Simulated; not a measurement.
Species: the lawrencium ion Lr82+. Configuration: [Ar] 3d3.

Method: Dirac Kohn-Sham, Slater X-alpha with alpha = 0.667, spin-unpolarised, spherical densities, finite nucleus; open shells are shared between the two j in proportion to 2j + 1; Fermi nuclear charge, rms radius 5.95 fm (estimated from 0.836 A^(1/3) + 0.57 fm); computed with a radial shooting solver on a logarithmic mesh with Libxc functionals.

Energy parts (hartree):
total: -29350.9606
kinetic: 40751.9717
electron-nucleus: -72682.5115
Hartree: 2875.2031
exchange: -295.6240

Orbitals (lengths in bohr, moments of r in powers of bohr; r(90%) holds 90 % of the orbital's charge):
orbital,occ.,eigenvalue (hartree),r(90%),<r^4>,<r^2>
1s1/2,2,-5896.354,0.0215,1.048e-07,0.0001872
2s1/2,2,-1360.858,0.0748,0.00001297,0.002671
2p1/2,2,-1330.529,0.0639,7.059e-06,0.001779
2p3/2,4,-1076.867,0.0793,0.00001642,0.002897
3s1/2,2,-522.1269,0.175,0.0003937,0.01618
3p1/2,2,-509.8164,0.166,0.0003172,0.01416
3p3/2,4,-443.0182,0.191,0.0005553,0.01904
3d3/2,1.2,-426.4001,0.167,0.0003176,0.01371
3d5/2,1.8,-413.1720,0.173,0.0003694,0.01494

The highest occupied level is 3d5/2 at -11243.0 eV. The density falls to 0.001 e/bohr^3 at r = 0.42 bohr.

Cost: the run behind this took 0.04 s (wall time) on one thread (processor not recorded).
